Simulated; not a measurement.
The numbers below are computed, except where a source is named.
All-electron atom: Eu51+ in [He] 2s1 2p6 3s2 3d1 (not the ground configuration). Code: a radial shooting solver on a logarithmic mesh with Libxc functionals. Model: Dirac Kohn-Sham, PBE, spin-unpolarised, spherical densities, finite nucleus; open shells are shared between the two j in proportion to 2j + 1; Fermi nuclear charge, rms radius 5.1115 fm.

Radial electron density D(r) = 4 pi r^2 rho(r):

| r (bohr) | D(r) (e/bohr) |
|---|---|
| 0.00169 | 8.648 |
| 0.002097 | 12.06 |
| 0.002603 | 16.61 |
| 0.00323 | 22.53 |
| 0.004009 | 29.98 |
| 0.004976 | 38.97 |
| 0.006176 | 49.23 |
| 0.007665 | 60.03 |
| 0.009513 | 70.14 |
| 0.01181 | 77.88 |
| 0.01465 | 81.58 |
| 0.01819 | 80.39 |
| 0.02257 | 75.33 |
| 0.02801 | 69.75 |
| 0.03477 | 68.24 |
| 0.04315 | 73.46 |
| 0.05355 | 82.55 |
| 0.06646 | 86.82 |
| 0.08249 | 77.91 |
| 0.1024 | 56.78 |
| 0.1271 | 35.07 |
| 0.1577 | 23.36 |
| 0.1957 | 19.45 |
| 0.2429 | 14.45 |
| 0.3015 | 7.034 |
| 0.3741 | 1.934 |
| 0.4643 | 0.2659 |
| 0.5763 | 0.01585 |
| 0.7153 | 0.0003437 |

D(r) has 2 maxima, at r = 0.0155, 0.0649 bohr, and minima at 0.0329 bohr, inside which lie 2.09 electrons.

Run time: the calculation behind this took 0.09 s of wall time on one thread (processor not recorded).
